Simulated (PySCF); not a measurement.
## BeAt⁺: input and log

State: ¹Σ⁺ (singlet), closed shell.

An equivalent input (the run itself took its basis sets from the Basis Set Exchange, started from a PBE0 density and held the occupation σ 6α 6β, πx 3α 3β, πy 3α 3β, δx 1α 1β, δy 1α 1β):

```python
from pyscf import gto, scf, cc
mol = gto.M(atom='Be 0 0 0; At 0 0 2.186', basis={'Be': 'def2-SVPD', 'At': 'def2-SVPD'}, ecp={'At': 'def2-SVPD'},
            charge=1, spin=0, verbose=4, symmetry='C2v')
mf = scf.RHF(mol)
mf.irrep_nelec = {'A1': 14, 'A2': 2, 'B1': 6, 'B2': 6}
mf.conv_tol = 1e-9
mf.max_cycle = 60
mf.diis_space = 10
mf.kernel()
mycc = cc.CCSD(mf, frozen=[0, 1, 2, 3, 43, 44, 45, 46])
mycc.run(conv_tol=1e-7, conv_tol_normt=1e-5, max_cycle=80, diis_space=8)
et = mycc.ccsd_t()
```

The SCF ended at -275.68246537 hartree. The coupled-cluster part of the log:

```
******** <class 'pyscf.cc.ccsd.CCSD'> ********
CC2 = 0
CCSD nocc = 10, nmo = 39
frozen orbitals [0, 1, 2, 3, 43, 44, 45, 46]
max_cycle = 80
direct = 0
conv_tol = 1e-07
conv_tol_normt = 1e-05
diis_space = 8
diis_start_cycle = 0
diis_start_energy_diff = 1e+09
Init t2, MP2 energy = -275.809231761869  E_corr(MP2) -0.126766390426693
Init E_corr(CCSD) = -0.126766390426697
cycle = 1  E_corr(CCSD) = -0.130065855941648  dE = -0.00329946551  norm(t1,t2) = 0.0525213
cycle = 2  E_corr(CCSD) = -0.133795427108302  dE = -0.00372957117  norm(t1,t2) = 0.0184573
cycle = 3  E_corr(CCSD) = -0.134052744671761  dE = -0.000257317563  norm(t1,t2) = 0.0113682
cycle = 4  E_corr(CCSD) = -0.135029218145052  dE = -0.000976473473  norm(t1,t2) = 0.00553183
cycle = 5  E_corr(CCSD) = -0.134959513632948  dE = 6.97045121e-05  norm(t1,t2) = 0.000829557
cycle = 6  E_corr(CCSD) = -0.13494312328004  dE = 1.63903529e-05  norm(t1,t2) = 0.000276941
cycle = 7  E_corr(CCSD) = -0.13494379824569  dE = -6.7496565e-07  norm(t1,t2) = 6.55182e-05
cycle = 8  E_corr(CCSD) = -0.134944379134596  dE = -5.80888906e-07  norm(t1,t2) = 2.21845e-05
cycle = 9  E_corr(CCSD) = -0.134943974987545  dE = 4.04147052e-07  norm(t1,t2) = 9.66657e-06
cycle = 10  E_corr(CCSD) = -0.134944058624013  dE = -8.36364683e-08  norm(t1,t2) = 2.78248e-06
CCSD converged
E(CCSD) = -275.8174094300661  E_corr = -0.1349440586240128
CCSD(T) correction = -0.00530084924055157
```

T1 diagnostic 0.016, D1 0.044, 20 electrons correlated, 4 of the virtual orbitals (those above 20 hartree) left out.

Repeating this along the bond gives Re = 2.217 Å and ωe = 647 cm⁻¹.

A point of this curve took 1.7 CPU seconds beside 0.17 for the integrals, on Arm Neoverse N1 (shared host).

Correlated steps freeze 4 core orbitals. Spin–orbit coupling is left out, which matters for elements this heavy, above all for dissociation energies.
